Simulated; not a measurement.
**1,2-elimination**

Start structure (C₂H₈GaN, singlet), relaxed at PBE0-D4/def2-TZVP:

Ga1  (-0.039, -0.127, 0.038)
C2  (0.695, 1.043, 1.438)
N3  (-0.538, -1.807, 0.543)
H4  (-0.460, -2.163, 1.481)
C5  (-0.284, 0.346, -1.855)
H6  (1.723, 1.328, 1.198)
H7  (0.115, 1.967, 1.513)
H8  (0.694, 0.556, 2.414)
H9  (-0.924, -2.495, -0.081)
H10  (-0.944, 1.211, -1.953)
H11  (-0.712, -0.479, -2.426)
H12  (0.672, 0.619, -2.310)
(Å)

The step: C₂H₈GaN ([CH3][Ga]([CH3])[NH2]) → CH₄GaN ([CH3][Ga][NH]) + CH₄; bonds formed: C2–H4; bonds broken: Ga1–C2, N3–H4. Computed with an electronic-structure code (basis: def2-TZVPP and def2-QZVPP); correlated methods freeze the cores. Filled d shells of the heavier atoms are correlated. The def2 sets are not built for correlating such inner shells, so the correlated values are less sure here. Extrapolation: Hartree–Fock as exp(−7.88 √X), correlation as X^−2.97. Energies below are by CCSD(T) at an estimated basis limit (MP2 extrapolated from triple and quadruple zeta, plus CCSD(T) − MP2 in triple zeta).

**Question.** What are the electronic barrier and the energy of the step, from the start structure to the end structure? (An estimate is asked for; the value comes from the calculation.)

**Answer.** The calculation gives: Barrier 75.98 kcal/mol; step energy 47.60 kcal/mol (uphill); reverse barrier, their difference, 28.39 kcal/mol. Barrier and step energy count from the start structure, the reverse barrier from the end structure.

The saddle point: One imaginary mode of 1565i cm⁻¹.
```csv
pair,start (Å),saddle (Å),end (Å)
C2–H4,3.41,1.36,1.09
Ga1–C2,1.97,2.28,3.43
N3–H4,1.01,1.39,2.69
```

Zero-point energy (harmonic, PBE0-D4): ZPE is 60.70 kcal/mol at the start and 57.05 kcal/mol at the saddle, so the barrier goes from 75.98 to 72.33 kcal/mol.

The T1 diagnostic stays at or below 0.020.

Labels in which every atom is bracketed show which atoms are joined, not bond orders.

For scale, one of the runs: CCSD(T)/def2-TZVPP, 253 basis functions, launched by `dft run in.yaml --threads 8 --pin off --events-out ev --progress --plain --max-ram 19148MiB`. The run took 85 s on 8 CPU threads of an AMD EPYC 7R43 (shared host), with 5.7 GiB of host memory at its peak.
